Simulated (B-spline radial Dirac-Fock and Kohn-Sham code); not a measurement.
## Subshell cross sections of Rf, photon energy 258 eV

System: neutral rutherfordium, 1s2 2s2 2p6 3s2 3p6 3d10 4s2 4p6 4d10 4f14 5s2 5p6 5d10 5f14 6s2 6p6 6d2 7s2 (predicted ground configuration).

Input file task.json (cfg lists n, l and occupation; rrms is the nuclear radius in fm):

```json
{"items": [{
  "Z": 104,
  "q": 0,
  "cfg": [[1, 0, 2], [2, 0, 2], [2, 1, 6], [3, 0, 2], [3, 1, 6], [3, 2, 10], [4, 0, 2], [4, 1, 6], [4, 2, 10], [4, 3, 14], [5, 0, 2], [5, 1, 6], [5, 2, 10], [5, 3, 14], [6, 0, 2], [6, 1, 6], [6, 2, 2], [7, 0, 2]],
  "A": 267,
  "rrms": 5.9532,
  "do": ["binding", "quiet", "photo"],
  "hv": [65.4, 72.0, 80.0, 118.0, 252.0, 258.0, 441.0, 444.0, 760.0, 4180.0, 7610.0, 8150.0, 8400.0, 10000.0, 13100.0, 14000.0, 22900.0, 27000.0, 28200.0, 30400.0, 41900.0, 50000.0, 56800.0, 86200.0]
}]}
```

Run with: `python xray_run.py task.json out`

Method: a relativistic central-field model (Hartree-Slater potential of the initial state, Latter tail, multipole expansion of the photon field, Dirac-Fock thresholds). Computed with a radial atomic solver. The asymmetry parameter β is from the dipole term alone. Kinetic energies are from the vacuum level. Open shells are spread statistically over j, without multiplet splitting.

The last column is dσ/dΩ = σ/(4π) · [1 + β P₂(cos θ)] at θ = 0° from the polarisation vector of linearly polarised light.

| subshell | electrons | binding (eV) | kinetic (eV) | σ (kb) | β | dσ/dΩ (kb/sr) |
| --- | --- | --- | --- | --- | --- | --- |
| 5d3/2 | 4 | 197.0 | 61.03 | 377 | 1.16 | 64.9 |
| 5d5/2 | 6 | 178.5 | 79.54 | 367 | 1.50 | 72.9 |
| 5f5/2 | 6 | 22.98 | 235.0 | 98.7 | 1.81 | 22.0 |
| 5f7/2 | 8 | 20.08 | 237.9 | 95.0 | 1.66 | 20.1 |
| 6s | 2 | 86.34 | 171.7 | 32.7 | -0.51 | 1.28 |
| 6p1/2 | 2 | 55.10 | 202.9 | 56.6 | 1.02 | 9.08 |
| 6p3/2 | 4 | 33.79 | 224.2 | 70.5 | -0.37 | 3.53 |
| 6d3/2 | 0.8 | 4.85 | 253.2 | 2.16 | 0.20 | 0.206 |
| 6d5/2 | 1.2 | 4.33 | 253.7 | 2.98 | -0.30 | 0.166 |
| 7s | 2 | 6.98 | 251.0 | 3.29 | -0.17 | 0.217 |

Branching ratios of the spin-orbit partners (statistical value in brackets): 5d 0.97 (1.50), 5f 0.96 (1.33), 6p 1.25 (2.00), 6d 1.38 (1.50).

Run: 16 s of CPU time on 1 thread of Intel(R) Xeon(R) Platinum 8259CL CPU @ 2.50GHz (shared host), peak memory 0.52 GiB.
